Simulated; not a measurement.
Rg55+, configuration [Xe] 6s2 (not the ground configuration). Method: scalar-relativistic Kohn-Sham, BLYP, spin-polarised, spherical densities, finite nucleus; Fermi nuclear charge, rms radius 6.05 fm (estimated from 0.836 A^(1/3) + 0.57 fm); computed with a radial shooting solver on a logarithmic mesh with Libxc functionals.

Unscreened Slater integrals over Kohn-Sham orbitals (eV). They are taken over the spin-up orbitals.

\begin{tabular}{lr}
integral & value \\ \hline
F0(6s,6s) & 38.597 \\
F0(6s,5p) & 44.085 \\
G1(6s,5p) & 5.1706 \\
F0(6s,5s) & 45.105 \\
G0(6s,5s) & 3.3927 \\
F0(6s,4d) & 49.472 \\
G2(6s,4d) & 2.9428 \\
F0(5p,5p) & 56.021 \\
F2(5p,5p) & 29.582 \\
F0(5p,5s) & 58.380 \\
G1(5p,5s) & 37.073 \\
F0(5p,4d) & 67.209 \\
F2(5p,4d) & 24.396 \\
G1(5p,4d) & 6.7873 \\
G3(5p,4d) & 7.0187 \\
F0(5s,5s) & 61.290 \\
F0(5s,4d) & 71.926 \\
G2(5s,4d) & 9.3295 \\
F0(4d,4d) & 98.982 \\
F2(4d,4d) & 50.117 \\
F4(4d,4d) & 34.132 \\
\end{tabular}

Timing: the calculation behind this took 0.28 s of wall time on one thread (processor not recorded).
